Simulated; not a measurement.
All-electron atom: Lv in [Rn] 5f14 6d10 7s2 7p4 (a chosen configuration; the ground configuration is not known).

Calculated with a radial shooting solver on a logarithmic mesh with Libxc functionals: scalar-relativistic Kohn-Sham, PW91, spin-polarised, spherical densities, finite nucleus; open shells are filled with parallel spins first (spin-orbit coupling, left out, can overturn this in heavy ions); Fermi nuclear charge, rms radius 6.12 fm (estimated from 0.836 A^(1/3) + 0.57 fm).

Energy parts (eV):
| part | energy |
|---|---|
| total | -1405425.62 |
| kinetic | 1924357.43 |
| electron-nucleus | -3802566.78 |
| Hartree | 492760.52 |
| exchange-correlation | -19976.79 |

Orbitals (lengths in bohr, moments of r in powers of bohr; r(max) is where P^2 peaks):
| orbital | occ. | eigenvalue (eV) | <r> | r(max) | <r^4> |
|---|---|---|---|---|---|
| 1s up | 1 | -212009.6 | 0.009133 | 0.004747 | 4.917e-08 |
| 1s down | 1 | -212009.6 | 0.009133 | 0.004747 | 4.917e-08 |
| 2s up | 1 | -43966.35 | 0.03842 | 0.03186 | 5.822e-06 |
| 2s down | 1 | -43966.34 | 0.03842 | 0.03186 | 5.822e-06 |
| 2p up | 3 | -32118.58 | 0.03966 | 0.03032 | 7.697e-06 |
| 2p down | 3 | -32118.57 | 0.03966 | 0.03032 | 7.697e-06 |
| 3s up | 1 | -11895.57 | 0.1009 | 0.09303 | 0.0002096 |
| 3s down | 1 | -11895.56 | 0.1009 | 0.09303 | 0.0002096 |
| 3p up | 3 | -8751.658 | 0.1118 | 0.1030 | 0.0003325 |
| 3p down | 3 | -8751.648 | 0.1118 | 0.1030 | 0.0003325 |
| 3d up | 5 | -6986.239 | 0.1037 | 0.08572 | 0.0002725 |
| 3d down | 5 | -6986.230 | 0.1037 | 0.08572 | 0.0002725 |
| 4s up | 1 | -3467.942 | 0.2150 | 0.2066 | 0.003889 |
| 4s down | 1 | -3467.928 | 0.2150 | 0.2066 | 0.003889 |
| 4p up | 3 | -2452.572 | 0.2447 | 0.2347 | 0.006664 |
| 4p down | 3 | -2452.558 | 0.2447 | 0.2347 | 0.006664 |
| 4d up | 5 | -1782.202 | 0.2530 | 0.2379 | 0.008140 |
| 4d down | 5 | -1782.187 | 0.2530 | 0.2379 | 0.008140 |
| 4f up | 7 | -1179.019 | 0.2392 | 0.1998 | 0.007224 |
| 4f down | 7 | -1179.005 | 0.2392 | 0.1998 | 0.007224 |
| 5s up | 1 | -938.9104 | 0.4216 | 0.4100 | 0.05461 |
| 5s down | 1 | -938.8842 | 0.4216 | 0.4100 | 0.05461 |
| 5p up | 3 | -597.7195 | 0.4927 | 0.4750 | 0.1037 |
| 5p down | 3 | -597.6955 | 0.4927 | 0.4750 | 0.1037 |
| 5d up | 5 | -349.9785 | 0.5529 | 0.5211 | 0.1734 |
| 5d down | 5 | -349.9486 | 0.5529 | 0.5211 | 0.1734 |
| 5f up | 7 | -125.8485 | 0.6399 | 0.5658 | 0.3600 |
| 5f down | 7 | -125.8076 | 0.6399 | 0.5658 | 0.3599 |
| 6s up | 1 | -191.0344 | 0.8411 | 0.7996 | 0.8582 |
| 6s down | 1 | -190.9668 | 0.8411 | 0.7996 | 0.8583 |
| 6p up | 3 | -94.3997 | 1.050 | 0.9734 | 2.159 |
| 6p down | 3 | -94.3370 | 1.050 | 0.9735 | 2.151 |
| 6d up | 5 | -26.4754 | 1.410 | 1.215 | 8.146 |
| 6d down | 5 | -26.2452 | 1.401 | 1.214 | 7.855 |
| 7s up | 1 | -21.8070 | 1.965 | 1.742 | 27.79 |
| 7s down | 1 | -21.0907 | 1.947 | 1.731 | 26.78 |
| 7p up | 3 | -5.6967 | 3.019 | 2.504 | 179.5 |
| 7p down | 1 | -4.6045 | 3.071 | 2.487 | 205.0 |

The highest occupied level is 7p down at -4.604 eV. The spin density at the nucleus is -123.3 e/bohr^3 (1s -3.9, 2s 1.9, 3s 1.1, 4s 0.3, 5s 0.9, 6s 0.6, 7s -124.3). Summed over all electrons, <r^2> = 96.74 bohr^2, which gives a Langevin (diamagnetic) susceptibility term of -76.6 x 10^-6 cm^3/mol. The electron density at the nucleus is 5.917e+07 e/bohr^3 (large components only). The density falls to 0.001 e/bohr^3 at r = 4.89 bohr.

Run on one thread of a shared host, so times are rough (Arm Neoverse V2): 0.38 s of CPU time, 0.38 s wall, 15 iterations on 2440 mesh points.
